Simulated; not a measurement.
The numbers below are computed, except where a source is named.
All-electron atom: Pm III in [Xe] 4f4.75 5d0.25 (fractional occupations, a model configuration). Code: a radial shooting solver on a logarithmic mesh with Libxc functionals. Model: Dirac Kohn-Sham, SOGGA, spin-unpolarised, spherical densities, point nucleus; open shells fill j = l - 1/2 first.

Spin-orbit splittings of the eigenvalues, e(l+1/2) - e(l-1/2), with zeta = 2 splitting/(2l+1) and mean radii in bohr:

| shell | occ. | splitting (eV) | zeta (eV) | <r> j=l-1/2 | <r> j=l+1/2 |
|---|---|---|---|---|---|
| 2p | 6 | 559.9 | 373.3 | 0.08246 | 0.08898 |
| 3p | 6 | 112.6 | 75.04 | 0.2499 | 0.2625 |
| 3d | 10 | 24.40 | 9.760 | 0.2340 | 0.2379 |
| 4p | 6 | 24.62 | 16.42 | 0.6081 | 0.6367 |
| 4d | 10 | 4.378 | 1.751 | 0.6823 | 0.6925 |
| 4f | 4.75 | 0.4845 | 0.1384 | 1.007 | 1.022 |
| 5p | 6 | 3.367 | 2.245 | 1.610 | 1.698 |
| 5d | 0.25 | 0.2795 | 0.1118 | 2.510 | 2.555 |

Run time: the run behind this took 0.17 s of wall time on one thread (processor not recorded).
